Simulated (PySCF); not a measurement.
Ga2(mu-H)2(Me)4 (C4H14Ga2), SMILES [CH3][GaH][CH3].[CH3][GaH][CH3] (of the two monomers; the molecule is their bridged dimer), neutral, multiplicity 1.

Geometry: B3LYP-D3(BJ)/def2-SVP. The isomer is the one that the SMILES or the coordinates give; other isomers of the formula were not compared.

Computed with B3LYP-D3(BJ)/def2-SVP (PySCF).

Frequencies are harmonic and unscaled.

Computed harmonic wavenumbers and intensities:
| mode | ν (cm⁻¹) | IR (km/mol) | moving atoms (share of kinetic energy) |
|---|---|---|---|
| 1 | 58 | 0.2 | C 67 %, H 29 % |
| 2 | 79 | 0.0 | H 52 %, C 48 % |
| 3 | 85 | 0.0 | H 99 % |
| 4 | 87 | 0.0 | H 97 % |
| 5 | 92 | 0.0 | H 93 % |
| 6 | 94 | 0.0 | H 79 %, C 21 % |
| 7 | 114 | 0.0 | Ga 47 %, C 29 %, H 24 % |
| 8 | 129 | 0.0 | C 66 %, H 33 % |
| 9 | 133 | 13.3 | C 48 %, H 31 %, Ga 21 % |
| 10 | 137 | 1.1 | C 41 %, H 34 %, Ga 25 % |
| 11 | 137 | 0.0 | Ga 42 %, C 39 %, H 19 % |
| 12 | 218 | 0.0 | Ga 87 % |
| 13 | 528 | 54.3 | C 73 %, H 20 % |
| 14 | 537 | 0.0 | C 72 %, H 19 %, Ga 9 % |
| 15 | 585 | 0.0 | C 57 %, Ga 24 %, H 18 % |
| 16 | 586 | 0.0 | H 96 % |
| 17 | 589 | 69.8 | C 52 %, H 24 %, Ga 24 % |
| 18 | 635 | 0.2 | H 86 %, C 12 % |
| 19 | 666 | 0.0 | H 84 %, C 14 % |
| 20 | 696 | 0.0 | H 82 %, C 16 % |
| 21 | 698 | 0.0 | H 83 %, C 17 % |
| 22 | 752 | 47.9 | H 78 %, C 19 % |
| 23 | 762 | 256.7 | H 78 %, C 20 % |
| 24 | 781 | 0.0 | H 77 %, C 21 % |
| 25 | 783 | 0.0 | H 89 %, C 11 % |
| 26 | 804 | 169.5 | H 90 %, C 8 % |
| 27 | 1211 | 264.2 | H 98 % |
| 28 | 1211 | 89.4 | H 82 %, C 18 % |
| 29 | 1218 | 0.0 | H 80 %, C 20 % |
| 30 | 1223 | 13.5 | H 80 %, C 20 % |
| 31 | 1226 | 0.0 | H 82 %, C 18 % |
| 32 | 1245 | 0.0 | H 97 % |
| 33 | 1307 | 1220.8 | H 98 % |
| 34 | 1429 | 0.0 | H 95 % |
| 35 | 1430 | 0.0 | H 95 % |
| 36 | 1432 | 0.0 | H 95 % |
| 37 | 1433 | 0.0 | H 95 % |
| 38 | 1434 | 0.9 | H 95 % |
| 39 | 1437 | 0.0 | H 96 % |
| 40 | 1439 | 0.0 | H 96 % |
| 41 | 1442 | 4.7 | H 96 % |
| 42 | 1473 | 0.0 | H 100 % |
| 43 | 3032 | 0.0 | H 97 % |
| 44 | 3032 | 27.2 | H 97 % |
| 45 | 3032 | 11.4 | H 97 % |
| 46 | 3033 | 0.0 | H 97 % |
| 47 | 3122 | 0.0 | H 91 %, C 9 % |
| 48 | 3122 | 0.0 | H 91 %, C 9 % |
| 49 | 3123 | 0.0 | H 91 %, C 9 % |
| 50 | 3123 | 33.8 | H 91 %, C 9 % |
| 51 | 3134 | 0.0 | H 91 %, C 9 % |
| 52 | 3134 | 26.1 | H 91 %, C 9 % |
| 53 | 3135 | 0.0 | H 91 %, C 9 % |
| 54 | 3135 | 6.8 | H 91 %, C 9 % |
